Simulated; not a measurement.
HfCp(NMe2)3 (C₁₁H₂₃HfN₃). Total charge 0; singlet. Geometry PBE-D4/def2-SVP.

```xyz
38

Hf    0.128   -0.255    0.085
C     0.979   -2.650   -0.189
C     0.076   -2.704    0.914
C     0.650   -1.961    1.986
C     1.912   -1.451    1.549
C     2.116   -1.879    0.206
H     0.838   -3.126   -1.169
H    -0.889   -3.224    0.935
H     0.199   -1.818    2.976
H     2.602   -0.839    2.143
H     2.993   -1.664   -0.418
N     0.219    1.348    1.403
C     0.077    2.682    0.835
C     0.421    1.421    2.835
H    -0.809    3.219    1.256
H    -0.050    2.633   -0.265
H     0.969    3.324    1.045
H     0.526    0.416    3.286
H     1.336    2.009    3.100
H    -0.435    1.925    3.349
N    -1.892   -0.436   -0.317
C    -2.395   -1.499   -1.163
C    -2.961    0.350    0.268
H    -3.046   -2.222   -0.608
H    -1.565   -2.083   -1.617
H    -3.007   -1.103   -2.011
H    -2.548    1.163    0.897
H    -3.608    0.817   -0.515
H    -3.637   -0.267    0.912
N     0.833    0.553   -1.692
C     2.210    0.996   -1.770
C     0.134    0.699   -2.952
H     2.819    0.402   -2.499
H     2.713    0.921   -0.781
H     2.285    2.067   -2.086
H    -0.922    0.379   -2.853
H     0.132    1.762   -3.304
H     0.599    0.096   -3.773
```

In the def2 sets Hf takes a core potential; there is no spin–orbit coupling. Single mean-field runs in def2-TZVP are fitted with def2-universal-jkfit.

Q: Estimate the orbital energies around the gap (eV) with PBE-D4/def2-TZVP, revPBE-D4/def2-TZVP, r2SCAN-D4/def2-TZVP, PBE0-D4/def2-TZVP, ωB97X-V/def2-TZVP.

A: 
```
orbital  PBE-D4/def2-TZVP  revPBE-D4/def2-TZVP  r2SCAN-D4/def2-TZVP  PBE0-D4/def2-TZVP  ωB97X-V/def2-TZVP
HOMO−13             -9.04                -8.99                -9.39             -10.52             -13.07
HOMO−12             -9.01                -8.97                -9.37             -10.49             -13.06
HOMO−11             -8.95                -8.91                -9.30             -10.42             -12.98
HOMO−10             -8.59                -8.54                -8.91             -10.00             -12.50
 HOMO−9             -8.50                -8.46                -8.82              -9.92             -12.41
 HOMO−8             -8.48                -8.43                -8.80              -9.90             -12.39
 HOMO−7             -7.41                -7.36                -7.71              -8.80             -11.23
 HOMO−6             -7.37                -7.32                -7.66              -8.75             -11.19
 HOMO−5             -7.19                -7.14                -7.47              -8.56             -10.97
 HOMO−4             -6.03                -5.96                -6.23              -7.14              -9.45
 HOMO−3             -6.01                -5.94                -6.21              -7.11              -9.39
 HOMO−2             -4.90                -4.84                -5.09              -6.08              -8.41
 HOMO−1             -4.80                -4.73                -4.99              -5.96              -8.29
   HOMO             -4.48                -4.42                -4.67              -5.63              -7.91
   LUMO             -1.01                -0.90                -0.83              -0.15               1.92
 LUMO+1             -0.71                -0.61                -0.53               0.14               2.15
 LUMO+2             -0.26                -0.16                 0.02               0.51               2.22
 LUMO+3             -0.20                -0.07                 0.33               0.70               2.78
 LUMO+4              0.45                 0.55                 0.76               1.32               3.16
 LUMO+5              0.52                 0.63                 1.02               1.34               3.17
```

Wall-clock times with 38 atoms in the input: revPBE-D4/def2-TZVP single point, 3.1 s; r2SCAN-D4/def2-TZVP single point, 4.2 s; PBE-D4/def2-TZVP single point, 4.5 s; PBE0-D4/def2-TZVP single point, 5 s; wB97X-V/def2-TZVP single point, 6 s. They ran on one NVIDIA H100 GPU, with 2 threads of AMD EPYC 7R13. Launch command: `dft run in.yaml --threads 2 --pin off --events-out ev --progress --plain --max-ram 22528MiB --backend cuda --devices 0, --max-vram 18GiB`. This isn't a like-for-like benchmark. The hosts and some GPUs were shared, so the times are rough. The program was a development build.
